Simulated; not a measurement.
All-electron atom: the francium ion Fr76+ in [Ne] 3s1.

Calculated with a radial shooting solver on a logarithmic mesh with Libxc functionals: Dirac Kohn-Sham, relativistic LDA (MacDonald-Vosko exchange, VWN5 correlation), spin-unpolarised, spherical densities, finite nucleus; Fermi nuclear charge, rms radius 5.6951 fm.

Energy parts (hartree):
total: -16292.6029
kinetic: 20276.2502
electron-nucleus: -37535.0435
Hartree: 1085.5013
exchange-correlation: -119.3110

Orbitals (lengths in bohr, moments of r in powers of bohr):
\begin{tabular}{lrrr}
orbital & occ. & eigenvalue (hartree) & <1/r> \\ \hline
1s1/2 & 2 & -3963.060 & 110.7 \\
2s1/2 & 2 & -934.0794 & 28.10 \\
2p1/2 & 2 & -913.8733 & 28.00 \\
2p3/2 & 4 & -805.0526 & 21.63 \\
3s1/2 & 1 & -386.0480 & 11.30 \\
3p1/2 & 0 & -379.0668 & 11.22 \\
3p3/2 & 0 & -348.7798 & 9.440 \\
4s1/2 & 0 & -208.0441 & 5.977 \\
\end{tabular}

The highest occupied level is 3s1/2 at -10504.9 eV. The electron density at the nucleus is 3.931e+06 e/bohr^3. Summed over all electrons, <r^2> = 0.05731 bohr^2, which gives a Langevin (diamagnetic) susceptibility term of -0.0454 x 10^-6 cm^3/mol. For comparison, the ionisation energy in NIST's Atomic Spectra Database is 10590 eV (theoretical). In exact Kohn-Sham theory the highest level is minus the ionisation energy, but local and semilocal functionals leave it too shallow, through self-interaction and a potential that decays too fast; potentials with the right tail come closer.

Beside tabulated values, note that spin-unpolarised runs miss the spin-polarisation part of the exchange energy of open shells.

The calculation behind this took 0.05 s on one thread (processor not recorded).
